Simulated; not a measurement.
## Cost against result

Saddle point of C3H9Cl4FSiSn, singlet (SnCl₄ ([Cl][Sn]([Cl])([Cl])[Cl]) + C₃H₉FSi (C[Si](C)(C)F) → SnCl₃F ([F][Sn]([Cl])([Cl])[Cl]) + C₃H₉ClSi (C[Si](C)(C)Cl); bonds formed: Si1–Cl7, F2–Sn6; bonds broken: Si1–F2, Sn6–Cl7), PBE0-D4/def2-TZVP structure:

```tsv
atom	x (Å)	y (Å)	z (Å)
Si1	-0.2362	-0.3574	-0.4883
F2	1.2554	0.5318	0.5539
C3	0.5855	-1.9485	0.0067
C4	0.3623	0.6779	-1.9102
C5	-1.9998	-0.8345	-0.9369
Sn6	0.8827	1.6655	2.2408
Cl7	-1.2500	0.8767	1.3285
Cl8	-0.2269	2.7822	3.9542
Cl9	1.9294	3.4253	1.1991
Cl10	2.1282	0.1582	3.4477
H11	0.3544	-2.1738	1.0522
H12	0.1996	-2.7709	-0.6008
H13	1.6700	-1.8943	-0.0872
H14	-0.0599	0.3037	-2.8459
H15	1.4496	0.6941	-1.9740
H16	0.0220	1.7096	-1.7844
H17	-2.4964	-1.4002	-0.1453
H18	-2.6195	0.0300	-1.1854
H19	-1.9503	-1.4757	-1.8246
```

Barriers are electronic and count from the start structure reached by relaxing down the imaginary mode.

Basis: as named in each row; cores frozen in the correlated methods. Filled d shells of the heavier atoms are correlated. Core potentials replace the inner electrons of the atoms past krypton. The def2 sets are not built for correlating such inner shells, so the correlated values are less sure here. B3LYP uses VWN-RPA correlation. Extrapolation: Hartree–Fock as exp(−7.88 √X), correlation as X^−2.97.

Times are rough, for one single point on 11 threads of a shared host (AMD EPYC 7R13), with one NVIDIA H100 (or a share of it) where marked.

The estimate by CCSD(T) at an estimated basis limit (MP2 extrapolated from triple and quadruple zeta, plus CCSD(T) − MP2 in triple zeta) is 33.06 kcal/mol.

| method | basis | time (s) | barrier (kcal/mol) | method less estimate |
| --- | --- | --- | --- | --- |
| SPW92 | def2-SVP | 1 | 20.93 | -12.14 |
| PBE-D4 | def2-SVP | 2 | 26.47 | -6.59 |
| SPW92 | def2-TZVPP | 2 (H100) | 24.53 | -8.53 |
| PBE-D4 | def2-TZVPP | 2 (H100) | 30.15 | -2.91 |
| BHLYP-D4 | def2-TZVPP | 2 (H100) | 38.45 | 5.39 |
| PBE0-D4 | def2-TZVPP | 2 (H100) | 33.24 | 0.18 |
| r2SCAN0-D4 | def2-TZVPP | 2 (H100) | 34.16 | 1.09 |
| BLYP-D4 | def2-TZVPP | 2 (H100) | 33.30 | 0.24 |
| B3LYP-D4 | def2-TZVPP | 2 (H100) | 35.64 | 2.58 |
| CAM-B3LYP-D4 | def2-TZVPP | 2 (H100) | 36.30 | 3.24 |
| r2SCAN-D4 | def2-TZVPP | 2 (H100) | 31.70 | -1.36 |
| B97M-V | def2-TZVPP | 2 (H100) | 33.20 | 0.14 |
| wB97X-V | def2-TZVPP | 2 (H100) | 34.35 | 1.29 |
| PBE0-D4 | def2-SVP | 3 | 29.10 | -3.97 |
| wB97M-V | def2-TZVPP | 3 (H100) | 32.60 | -0.47 |
| PBE-QIDH | def2-TZVPP | 3 (H100) | 34.87 | 1.81 |
| B2PLYP | def2-TZVPP | 3 (H100) | 36.87 | 3.81 |
| CCSD(T) | def2-SVP | 3 (H100) | 32.53 | -0.53 |
| RPA on PBE | def2-TZVPP | 3 (H100) | 35.41 | 2.35 |
| MP2 | def2-QZVPP | 6 (H100) | 33.03 | -0.04 |
| wB97M-V | def2-SVP | 7 | 28.38 | -4.68 |
| CCSD(T) | def2-TZVPP | 52 (H100) | 35.78 | 2.71 |

All methods are single points on the PBE0-D4 structures.

No T1 diagnostic of these runs exceeds 0.012.

Ligand swaps between two centres remove the fluorinated layer in thermal atomic layer etching, and scramble precursors in the gas phase.

Labels in which every atom is bracketed show which atoms are joined, not bond orders.
